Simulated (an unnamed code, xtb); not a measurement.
One start, two levels: C3H4O2 (intended: SMILES O=C1CCO1), unrefined distance-geometry conformer 3.

```xyz
9

O     -1.0061    -0.4947     2.1142
C     -0.3587    -0.2743     1.0574
C     -0.6416    -0.1028    -0.3967
C      0.8091     0.3044    -0.4350
O      1.0252    -0.0956     0.8896
H     -1.3789     0.6853    -0.6525
H     -0.8172    -1.1090    -0.8292
H      1.3893    -0.3053    -1.1776
H      0.9791     1.3921    -0.5702
```
Charge 0, spin multiplicity 1.

With GFN2-xTB as run in xtb the first stationary point (minimum) lies 9.79 kcal/mol below the start; the intended bonds are there; point group Cs.

What does B3LYP (VWN5)-D3(BJ)/def2-TZVP, restricted as run in the unnamed code give from the same start?

The same connectivity: the first stationary point (minimum) lies 10.7 kcal/mol below the start; the intended bonds are there; point group Cs.
Bonds (Å): O1–C2 1.185, C2–C3 1.526, C2–O5 1.375, C3–C4 1.533, C3–H6 1.088, C3–H7 1.088, C4–O5 1.470, C4–H8 1.088, C4–H9 1.088; angles (°): O1–C2–C3 138.1, O1–C2–O5 127.8, C3–C2–O5 94.0, C2–C3–C4 83.9, C2–C3–H6 113.9, C2–C3–H7 113.9, C4–C3–H6 116.6, C4–C3–H7 116.5, H6–C3–H7 109.9, C3–C4–O5 90.1, C3–C4–H8 116.5, C3–C4–H9 116.5, O5–C4–H8 110.4, O5–C4–H9 110.4 (the first ones only).  Bonds are judged by distance (1.2 times the sum of covalent radii, 1.32 for bridging hydrogen, 1.5 where pieces are held stiffly; atoms across a flat four-ring of two O, N, S or halogen bridges, and doubly bridged s-block atoms, are not joined).
